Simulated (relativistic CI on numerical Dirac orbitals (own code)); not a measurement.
## Radial parameters of Pu⁴⁵⁺

Method of calculation: Dirac-Coulomb-Breit CI, separate exchange-only KLI orbitals for each configuration, model QED (radiative potential, 1s self-energy scaled to tabulated hydrogen-like ionisation energies), unscaled Slater integrals (own radial code, finite nucleus).

Slater integrals F^k, G^k are unscaled and averaged over j, outside the closed core [Ar] 3d10; ζ comes from projecting the Hamiltonian with its Breit term on Σ l·s of the shell.

- 4s²4p⁶4d¹⁰4f³: F^2(4f,4f) = 363650, F^4(4f,4f) = 238500, F^6(4f,4f) = 174900, ζ(4f) = 38126 cm⁻¹; <r>(4f) = 0.2925, <r^2>(4f) = 0.09717 (bohr units).
- 4s²4p⁶4d⁹4f⁴: ζ(4d) = 186070, F^2(4f,4f) = 363110, F^4(4f,4f) = 238120, F^6(4f,4f) = 174620, F^2(4d,4f) = 320050, F^4(4d,4f) = 207730, G^1(4d,4f) = 322770, G^3(4d,4f) = 224170, G^5(4d,4f) = 165180, ζ(4f) = 37863 cm⁻¹; <r>(4d) = 0.3148, <r^2>(4d) = 0.1135, <r>(4f) = 0.2929, <r^2>(4f) = 0.09743 (bohr units).
- 4s²4p⁶4d¹⁰4f²5s: F^2(4f,4f) = 366120, F^4(4f,4f) = 240210, F^6(4f,4f) = 176190, ζ(4f) = 38728, G^3(4f,5s) = 46712 cm⁻¹; <r>(4f) = 0.2908, <r^2>(4f) = 0.09603, <r>(5s) = 0.5239, <r^2>(5s) = 0.3067 (bohr units).

Averages of the first 10 configurations, taken without configuration mixing, which lowers the lowest level and can move excited configurations by several eV; other configurations of the list can lie among them:

| Configuration | Parity | States | Average energy above the lowest level (eV) |
| --- | --- | --- | --- |
| 4s²4p⁶4d¹⁰4f³ | odd | 364 | 37.8 |
| 4s²4p⁶4d⁹4f⁴ | even | 10010 | 389.0 |
| 4s²4p⁶4d¹⁰4f²5s | even | 182 | 461.6 |
| 4s²4p⁵4d¹⁰4f⁴ | odd | 6006 | 797.5 |
| 4s²4p⁶4d¹⁰4f²5p | odd | 546 | 617.1 |
| 4s²4p⁶4d¹⁰4f5s² | odd | 14 | 901.8 |
| 4s4p⁶4d¹⁰4f⁴ | even | 2002 | 1171.0 |
| 4s²4p⁶4d¹⁰4f5s5p | even | 168 | 1053.2 |
| 4s²4p⁶4d¹⁰4f²5d | even | 910 | 789.7 |
| 4s²4p⁶4d⁹4f³5s | odd | 7280 | 808.9 |

Run time: the run behind this needed 1.9 s (wall time) on one thread (processor not recorded).
